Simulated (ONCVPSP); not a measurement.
## Configuration tests for Am (Z = 95) (ONCV)

- Element: americium
- Generator: ONCVPSP 4.0.1
- Type: optimised norm-conserving Vanderbilt (ONCV)
- Functional: Wu-Cohen
- Relativity: fully relativistic
- Frozen core: [Xe] 4f14 5d10 6s2
- Valence charge: 15
- Reference configuration: 5f7 6p6 7s2
- Partial waves: 7s: rc 2.85 bohr, ncon 4, nbas 9, qcut 2.1 1/bohr, 2 projectors, debl 1.2 Ha; 6p: rc 2.55 bohr, ncon 4, nbas 9, qcut 6.1 1/bohr, 2 projectors, debl 2.6 Ha; d scattering state at 0.38 Ha: rc 2.60 bohr, ncon 4, nbas 9, qcut 3.8 1/bohr, 3 projectors, debl 1.7 Ha; 5f: rc 1.60 bohr, ncon 4, nbas 9, qcut 11.4 1/bohr, 1 projector
- Local potential: polynomial inside 1.05 bohr (lpopt 5, dvloc0 0 Ha)
- Core correction: polynomial model core, fcfact 0.4

Open shells are filled in proportion to 2j + 1.

In the d channel the program set the typed energies aside and used 0.050, 1.750, 3.450 Ha (j = l + 1/2; the other j can differ).

Energies are relative to the spin-unpolarised reference configuration 5f7 6p6 7s2; without spin polarisation the order of configurations can differ from experiment. Not all tests gave a result: 1 of 4 tests not solved or not reliable.

| valence configuration | charge | ΔE all-electron (eV) | error AE − PS (meV) |
| --- | --- | --- | --- |
| 5f7 6p6 7s1 | +1 | 6.426 | -4.5 |
| 5f7 6p6 7s0 | +2 | 18.192 | -38 |
| 5f6 6p6 7s2 | +1 | 7.743 | -91 |

Levels in the configuration 5f7 6p6 7s1:

```csv
level,all-electron (eV),pseudo (eV)
5f j=7/2,-8.206,-8.148
5f j=5/2,-9.366,-9.304
6p j=3/2,-26.730,-26.709
6p j=1/2,-37.348,-37.304
7s j=1/2,-9.002,-9.018
```

Note: ghosts flagged at negative energy: s at -396.6 eV, s at -66.2 eV, p3/2 at -99.9 eV, p1/2 at -34.2 eV; GHOST(+) flagged for d5/2 at 109.3 eV, d3/2 at 123.3 eV. A true bound ghost makes a file unfit for plane-wave use.

Cost: the ONCVPSP run behind this took 9.8 s of wall time on one thread (processor not recorded).
